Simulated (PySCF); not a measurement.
BeHCl, SMILES [Cl][BeH]. Heavy atoms are numbered as in [BeH:1][Cl:3]. Hydrogens are named by the atom that carries them.

The structure is a stationary point at PBE0-D3(BJ)/def2-TZVPD.

Method: M06-2X/def2-TZVPD in PySCF.

Mulliken values depend strongly on the basis, most of all with diffuse functions as here. ESP charges are fitted to the potential on shells at 1.4 to 2.0 van der Waals radii. Atomic charges (e), one atom of each kind:

```csv
atom,ESP fit,Mulliken,meta-Löwdin,IAO
Be1 (BeH),0.50,0.06,1.15,1.32
H on Be1,-0.24,0.05,-0.45,-0.53
Cl3,-0.26,-0.11,-0.70,-0.79
```
